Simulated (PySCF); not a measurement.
CH4BeS, SMILES [CH3][Be][SH]. Atoms are numbered in the order given.

```xyz
7

Be    -0.1482     0.3404    -0.3964
C     -0.6502     1.3324    -1.6498
H     -1.6793     1.6822    -1.5198
H     -0.6026     0.8290    -2.6211
H     -0.0216     2.2264    -1.7306
S      0.4493    -0.7713     1.0431
H     -0.3922    -1.7530     0.6667
```

Coordinates come from a r2SCAN-D4/def2-TZVP optimisation. A frequency run showed that this geometry is not a minimum. The values are those of a single conformer.

The numbers are results of r2SCAN/def2-TZVPD in PySCF, not measurements.

Mulliken values depend strongly on the basis, most of all with diffuse functions as here. ESP charges are fitted to the potential on shells at 1.4 to 2.0 van der Waals radii. Atomic charges (e):

```csv
atom,meta-Löwdin,ESP fit,IAO,Mulliken
Be1,1.23,0.48,1.40,0.30
C2,(withheld),-0.63,-1.15,-0.34
H3,(withheld),0.12,0.16,0.10
H4,(withheld),0.12,0.16,0.09
H5,(withheld),0.15,0.16,0.09
S6,-0.74,-0.39,-0.82,-0.42
H7,(withheld),0.15,0.11,0.17
```

Task: Some entries are withheld; supply them. (An estimate is asked for; the answer gives what the named calculation found.)

Result: 
- C2, meta-Löwdin: -0.99
- H3, meta-Löwdin: 0.13
- H4, meta-Löwdin: 0.13
- H5, meta-Löwdin: 0.13
- H7, meta-Löwdin: 0.11
